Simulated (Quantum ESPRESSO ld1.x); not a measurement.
The potassium ion K9+, configuration [Ne]. Calculated with ld1.x of Quantum ESPRESSO 7.5: non-relativistic Kohn-Sham, PW91, spin-unpolarised, spherical densities, point nucleus.

Unscreened Slater integrals over Kohn-Sham orbitals (cm^-1). Empty in this configuration: 3p, 3s.

integral     value
F0(3p,3p)   190870
F2(3p,3p)    97256
F0(3p,3s)   191520
G1(3p,3s)   127370
F0(3p,2p)   254450
F2(3p,2p)    59083
G0(3p,2p)    24739
G2(3p,2p)    26026
F0(3p,2s)   248730
G1(3p,2s)    19179
F0(3p,1s)   290280
G1(3p,1s)    23041
F0(3s,3s)   192450
F0(3s,2p)   252440
G1(3s,2p)    24875
F0(3s,2s)   248360
G0(3s,2s)    19681
F0(3s,1s)   284710
G0(3s,1s)    11679
F0(2p,2p)   582640
F2(2p,2p)   272950
F0(2p,2s)   542540
G1(2p,2s)   317510
F0(2p,1s)   805460
G1(2p,1s)   125880
F0(2s,2s)   516230
F0(2s,1s)   726000
G0(2s,1s)    63216
F0(1s,1s)  2532000

Time and hardware: the calculation behind this took 0.59 s of wall time on one thread (processor not recorded).
